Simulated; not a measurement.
Reaction (formal exchange of groups at the Se–B bond): `C[Se]B(C)F` + `C[Se][SiH3]` → `C[Se][SiH2][Se]C` + `CBF`

Gas-phase electronic energies from the program, PBE0-D4/def2-TZVP geometries. CCSD(T)/CBS adds triple-zeta CCSD(T) − MP2 to the extrapolated MP2 energy (def2 sets, frozen cores). This one scheme is used for every species. DFT in def2-TZVPP. B3LYP here is the variant with VWN-RPA as its local correlation; programs differ in this. For Se outer-core shells are correlated without core-valence functions, which leaves a few kJ/mol of doubt a bond. Scalar relativity is left out up to krypton. One conformer a species, not always the lowest.

`C[Se]B(C)F`:

Z-matrix (Å, degrees):
```
C
Se 1 1.950
H 1 1.087 2 110.4
H 1 1.088 2 106.4 3 -118.6
H 1 1.087 2 110.4 3 122.7
B 2 1.940 1 101.0 3 -60.3
F 6 1.334 2 114.2 1 179.7
C 6 1.559 2 127.0 1 0.3
H 8 1.096 6 108.9 2 113.7
H 8 1.089 6 115.0 2 -7.7
H 8 1.095 6 109.6 2 -130.5
```

`C[Se][SiH3]`:

```xyz
9

C     0.166   -0.158    1.587
Se   -1.281   -0.557    0.330
Si   -0.202    0.137   -1.538
H     1.049   -0.746    1.345
H    -0.199   -0.437    2.574
H     0.397    0.906    1.571
H    -1.137   -0.080   -2.669
H     1.048   -0.641   -1.754
H     0.159    1.577   -1.445
```

`C[Se][SiH2][Se]C`:

Cartesian coordinates in Å:
```
C 0.718 0.260 2.509
Se 1.525 0.062 0.735
Si -0.071 -1.279 -0.171
Se -0.119 -0.990 -2.411
C -0.598 0.908 -2.407
H 0.812 -0.665 3.075
H 1.271 1.052 3.011
H -0.327 0.546 2.414
H 0.185 -2.728 0.029
H -1.357 -0.909 0.485
H -0.497 1.253 -3.434
H -1.626 1.033 -2.074
H 0.085 1.458 -1.762
```

`CBF`:

Z-matrix (Å, degrees):
```
C
B 1 1.553
H 1 1.096 2 109.6
H 1 1.091 2 114.0 3 122.5
H 1 1.096 2 109.7 3 -114.9
F 2 1.327 1 120.6 3 -122.2
H 2 1.202 1 123.5 3 57.8
```

| level | ΔE (kJ/mol) | difference from CCSD(T)/CBS |
| --- | --- | --- |
| PBE-D4 | 4.6 | 3.0 |
| r2SCAN-D4 | 7.1 | 5.5 |
| PBE0-D4 | 2.6 | 1.0 |
| B3LYP-D4 | 1.8 | 0.2 |
| ωB97X-V | 4.5 | 2.9 |
| ωB97M-V | 3.1 | 1.5 |
| B2PLYP | 4.8 | 3.2 |
| PBE | 7.1 | 5.5 |
| r2SCAN | 7.8 | 6.2 |
| PBE0 | 5.1 | 3.5 |
| B3LYP | 6.1 | 4.5 |
| HF/def2-TZVPP | 1.8 | 0.2 |
| MP2/def2-TZVPP | 3.1 | 1.5 |
| SCS-MP2/def2-TZVPP | 4.0 | 2.4 |
| CCSD/def2-TZVPP | 6.9 | 5.3 |
| CCSD(T)/def2-TZVPP | 7.3 | 5.7 |
| HF/def2-QZVPP | 1.3 | -0.3 |
| MP2/def2-QZVPP | -0.3 | -1.9 |
| SCS-MP2/def2-QZVPP | 0.8 | -0.8 |
| HF/CBS(def2) | 1.2 | -0.4 |
| MP2/CBS(def2) | -2.5 | -4.1 |
| CCSD/CBS(def2) | 1.2 | -0.4 |
| CCSD(T)/CBS | 1.6 | 0 |

Largest T1 diagnostic among the species: 0.012.

The D4 term adds −4.3 kJ/mol with B3LYP and −2.5 kJ/mol with PBE0; it sums over pairs of atoms, weighted by their polarisabilities, and B3LYP, whose exchange is more repulsive, gets the larger term.

CCSD(T)/CBS has its own doubt, a few kJ/mol and more with outer-core shells, so smaller differences from it don't rank the levels.

Wall times of runs on species here (7 to 13 atoms): PBE-D4/def2-TZVPP single point (4 runs), 2.7 to 5.5 s each on 2 to 4 threads, plus one NVIDIA H100 GPU for one of the runs; r2SCAN-D4/def2-TZVPP single point (4 runs), 2.3 to 11 s each on 2 to 4 threads, plus one NVIDIA H100 GPU for one of the runs; wB97X-V/def2-TZVPP single point (4 runs), 3.9 to 18 s each on 2 to 4 threads, plus one NVIDIA H100 GPU for one of the runs; B97M-V/def2-TZVPP single point (3 runs), 4.8 to 22 s each on 2 to 4 threads; MP2/def2-QZVPP single point (3 runs), 9 to 51 s each on 2 to 4 threads, plus one NVIDIA H100 GPU for one of the runs; PBE0-D4/def2-TZVP vibrational analysis (3 runs), 48 s to 5.4 min each on 2 to 4 threads. The processor was AMD EPYC 7R13 (where recorded). Some hosts and some GPUs were shared, and the program was a development build.
